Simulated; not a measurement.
Starting geometry of a relaxation: H6NSi2 (intended: SMILES [SiH3][N][SiH3]), positions of N2 and Si3 exchanged.

```xyz
9

Si     1.6594    -0.2080     0.0678
N     -1.6580     0.2093    -0.0726
Si     0.0179     0.0847    -0.1808
H      2.1222    -1.0979    -1.0061
H      2.3601     1.0801    -0.0051
H      1.8931    -0.8381     1.3716
H     -2.1845    -0.6306     1.0112
H     -2.2209    -0.2202    -1.3605
H     -1.9894     1.6208     0.1745
```
Charge 0, spin multiplicity 2.

Method: B3LYP (VWN5)/def2-TZVP, unrestricted as run.

After 42 energy evaluations the energy has fallen by 1150.6 kJ/mol and it rearranges. Against the start: Newly counted as bonds: N2–H7 (1.47 → 1.02 Å), N2–H8 (1.47 → 1.02 Å), N2–H9 (1.47 → 1.02 Å). The end point (Cs): minimum.

Final geometry:
```xyz
9

Si     1.5172    -0.2891    -0.0544
N     -1.6079     0.2860    -0.0234
Si    -0.3299    -0.3433    -1.5745
H      2.7720    -0.6993    -0.7428
H      1.7852     1.0568     0.5505
H      1.3694    -1.1927     1.1335
H     -1.6172    -0.3760     0.7489
H     -2.5544     0.3639    -0.3832
H     -1.3344     1.1937     0.3454
```

Another start of this set ends 63.0 kJ/mol lower at this level (the intended structure, SMILES [SiH3][N][SiH3]). At the end point <S²> = 0.76. Bonds are judged by distance (1.2 times the sum of covalent radii, 1.32 for bridging hydrogen, 1.5 where pieces are held stiffly; atoms across a flat four-ring of two O, N, S or halogen bridges, and doubly bridged s-block atoms, are not joined).
